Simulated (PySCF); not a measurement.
# A survey of 19F NMR shifts

No relativistic terms, no solvent, one averaged value for each set of equivalent atoms, a single conformation. σ from GIAO-PBE0/pcSseg-1; geometry from GFN2-xTB; PySCF.

Shieldings were converted by a linear fit to measured shifts: 19F (scatter 6.0 ppm rms, 7.0 ppm with the 5 outliers that the fit left out vs CFCl3, solution or neat liquid, with a term for F on sp3 carbon). Occasional misses reach two or three times the rms, and more in compound classes unlike the fitted ones.

Q: Give the 19F shifts of `FC(F)[C@@H]1[C@H]2O[C@H]2CC[C@H]1F`, `FC(F)C1=CC=C[Si@H]1C1CC1`, `F/C=C\[SiH2]CS[SiH3]`.

A: 
| compound | environment | δ (ppm) |
| --- | --- | --- |
| [F:1][CH:2]([F:3])[C@@H:4]1[C@H:5]2[O:6][C@H:7]2[CH2:8][CH2:9][C@H:10]1[F:11] | F3: fluorine of a CF2 group | -126.4 |
| [F:1][CH:2]([F:3])[C@@H:4]1[C@H:5]2[O:6][C@H:7]2[CH2:8][CH2:9][C@H:10]1[F:11] | F1: fluorine of a CF2 group | -130.8 |
| [F:1][CH:2]([F:3])[C@@H:4]1[C@H:5]2[O:6][C@H:7]2[CH2:8][CH2:9][C@H:10]1[F:11] | F11: fluorine on an sp3 carbon | -184.0 |
| [F:1][CH:2]([F:3])[C:4]1=[CH:5][CH:6]=[CH:7][Si@H:8]1[CH:9]1[CH2:10][CH2:11]1 | F1: fluorine of a CF2 group | -90.7 |
| [F:1][CH:2]([F:3])[C:4]1=[CH:5][CH:6]=[CH:7][Si@H:8]1[CH:9]1[CH2:10][CH2:11]1 | F3: fluorine of a CF2 group | -106.0 |
| F/C=C\[SiH2]CS[SiH3] | vinylic fluorine | -83.9 |

Q: Order these by 19F shift, lowest first.
A. O=C(C1CCCC1)C(F)(F)F
B. NCC#CCF
C. C#C[C@@H]1[SiH2]SCS[C@H]1F
D. O=C(CC(F)F)O[SiH3]

A: B (-218.2 ppm, fluorine on an sp3 carbon), C (-158.7 ppm, fluorine on an sp3 carbon), D (-118.2 ppm, fluorine of a CF2 group), A (-77.2 ppm, fluorine of a CF3 group).

Cost: 7 timed runs behind this (PBE0/pcSseg-1 NMR shielding; inputs of 12 to 21 atoms) took 11 to 85 s of wall time each (median 59 s), on one thread of various Arm Neoverse and Intel Xeon processors (where recorded). Some hosts were shared with other jobs, which can slow a run.
